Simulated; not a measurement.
C₈HClCo₂O₆⁺, that is Co2(CO)6(mu-HCCCl) with one electron fewer, relaxed as a doublet with UKS PBE-D4/def2-SVP, starting from the PBE-D4/def2-SVP geometry of the neutral singlet. Force threshold 0.03 eV/Å.

Start:

```xyz
18

Co   -0.108    0.730   -0.994
C     0.694    1.994   -1.940
O     1.228    2.817   -2.552
C    -1.672    1.539   -0.614
O    -2.664    2.072   -0.355
C    -0.478   -0.468   -2.298
O    -0.693   -1.241   -3.130
Co    0.002   -0.809    0.937
C     0.944   -1.412    2.309
O     1.570   -1.801    3.201
C    -1.529   -0.338    1.764
O    -2.499   -0.016    2.304
C    -0.361   -2.361    0.082
O    -0.574   -3.352   -0.473
C     1.464   -0.052   -0.125
H     2.447   -0.402   -0.460
C     0.886    0.899    0.666
Cl    1.346    2.201    1.677
```

```
         step   energy (eV)  largest force component (eV/Å)  SCF passes
            1  -108299.9101                           1.727         102
            2  -108300.2115                           0.934          36
            3  -108300.3090                           0.234          36
            4  -108300.3442                           0.209          34
            5  -108300.3867                           0.407          37
            6  -108300.4139                           0.289          38
            7  -108300.4282                           0.256          30
            8  -108300.4373                           0.218          30
            9  -108300.4419                           0.098          30
           10  -108300.4510                           0.231          37
           11  -108300.4645                           0.439          38
           12  -108300.4794                           0.528          38
           13  -108300.4923                           0.653          38
           14  -108300.5048                           0.497          35
           15  -108300.5177                           0.316          35
           16  -108300.5186                           0.391          35
           17  -108300.5234                           0.183          30
18 (rejected)  -108300.5223                           0.168          31
           19  -108300.5245                           0.059          30
20 (rejected)  -108300.5244                           0.052          29
           21  -108300.5247                           0.010          31
```

Force components are those of the run's own axes.

End:

```xyz
18

Co   -0.066    0.560   -1.030
C     0.166    2.308   -1.508
O     0.313    3.408   -1.797
C    -1.877    0.541   -0.942
O    -3.025    0.532   -0.950
C     0.266   -0.150   -2.683
O     0.472   -0.610   -3.712
Co   -0.029   -0.612    1.026
C     0.858   -1.428    2.359
O     1.436   -1.941    3.206
C    -1.260    0.244    2.051
O    -2.018    0.803    2.705
C    -0.949   -2.062    0.399
O    -1.501   -2.976   -0.021
C     1.512   -0.345   -0.265
H     2.316   -0.946   -0.706
C     1.309    0.677    0.584
Cl    2.076    1.997    1.283
```

By distances, no bond broke or formed. The bond that changes most is Co1–C17, from 1.94 to 2.12 Å (atoms count from 1).

No frequencies were taken in this run, so the end may be a saddle point.

Hardware: 2 threads of AMD EPYC 7R13 on a shared host and a share (18 GiB) of an NVIDIA H100 80GB HBM3. Wall time 59 s.
